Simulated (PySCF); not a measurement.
B(F)(NH2)2 (BFH₄N₂), SMILES NB(N)F. Atoms are numbered in the order given.

```xyz
8

B      0.0000     0.0000     0.0192
F      0.0000     0.0000     1.3730
N      0.0000    -1.2523    -0.6383
H      0.0000    -2.1185    -0.1167
H      0.0000    -1.3710    -1.6415
N      0.0000     1.2523    -0.6383
H      0.0000     1.3710    -1.6415
H      0.0000     2.1185    -0.1167
```

Coordinates come from a B3LYP-D3(BJ)/def2-SVP optimisation. Other conformers were not sampled.

Calculation: PBE0/def2-TZVPD run with PySCF.

Mulliken values depend strongly on the basis, most of all with diffuse functions as here. ESP charges are fitted to the potential on shells at 1.4 to 2.0 van der Waals radii. Atomic charges (e):

| atom | meta-Löwdin | IAO | ESP fit | Mulliken |
|---|---|---|---|---|
| B1 | 0.44 | [?] | 1.12 | 0.25 |
| F2 | -0.35 | [?] | -0.37 | -0.38 |
| N3 | -0.53 | [?] | -1.31 | -0.27 |
| H4 | 0.25 | [?] | 0.46 | 0.16 |
| H5 | 0.24 | [?] | 0.48 | 0.18 |
| N6 | -0.53 | [?] | -1.31 | -0.27 |
| H7 | 0.24 | [?] | 0.48 | 0.18 |
| H8 | 0.25 | [?] | 0.46 | 0.16 |

**Question.** What belongs in the gaps? (The exact figures need the calculation; the answer reports its results.)

**Answer.** 
- B1, IAO: 0.56
- F2, IAO: -0.37
- N3, IAO: -0.66
- H4, IAO: 0.28
- H5, IAO: 0.28
- N6, IAO: -0.66
- H7, IAO: 0.28
- H8, IAO: 0.28
